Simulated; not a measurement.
Values are calculated unless marked as measured or tabulated.
All-electron atom: Lr XXVIII in [Xe] 4f14 5d8. Code: a radial shooting solver on a logarithmic mesh with Libxc functionals. Model: Dirac Kohn-Sham, BLYP, spin-unpolarised, spherical densities, finite nucleus; open shells fill j = l - 1/2 first; Fermi nuclear charge, rms radius 5.95 fm (estimated from 0.836 A^(1/3) + 0.57 fm).

Spin-orbit splittings of the eigenvalues, e(l+1/2) - e(l-1/2), with zeta = 2 splitting/(2l+1) and mean radii in bohr:

[
 {"shell": "2p", "occ.": "6", "splitting (eV)": "6831", "zeta (eV)": "4554", "<r> j=l-1/2": "0.03733", "<r> j=l+1/2": "0.04918"},
 {"shell": "3p", "occ.": "6", "splitting (eV)": "1621", "zeta (eV)": "1081", "<r> j=l-1/2": "0.1149", "<r> j=l+1/2": "0.1360"},
 {"shell": "3d", "occ.": "10", "splitting (eV)": "303.9", "zeta (eV)": "121.6", "<r> j=l-1/2": "0.1164", "<r> j=l+1/2": "0.1224"},
 {"shell": "4p", "occ.": "6", "splitting (eV)": "450.3", "zeta (eV)": "300.2", "<r> j=l-1/2": "0.2610", "<r> j=l+1/2": "0.3002"},
 {"shell": "4d", "occ.": "10", "splitting (eV)": "78.93", "zeta (eV)": "31.57", "<r> j=l-1/2": "0.2925", "<r> j=l+1/2": "0.3035"},
 {"shell": "4f", "occ.": "14", "splitting (eV)": "22.60", "zeta (eV)": "6.457", "<r> j=l-1/2": "0.2834", "<r> j=l+1/2": "0.2885"},
 {"shell": "5p", "occ.": "6", "splitting (eV)": "133.4", "zeta (eV)": "88.93", "<r> j=l-1/2": "0.5289", "<r> j=l+1/2": "0.5947"},
 {"shell": "5d", "occ.": "8", "splitting (eV)": "22.33", "zeta (eV)": "8.933", "<r> j=l-1/2": "0.6204", "<r> j=l+1/2": "0.6380"}
]

Run time: the run behind this took 0.16 s of wall time on one thread (processor not recorded).
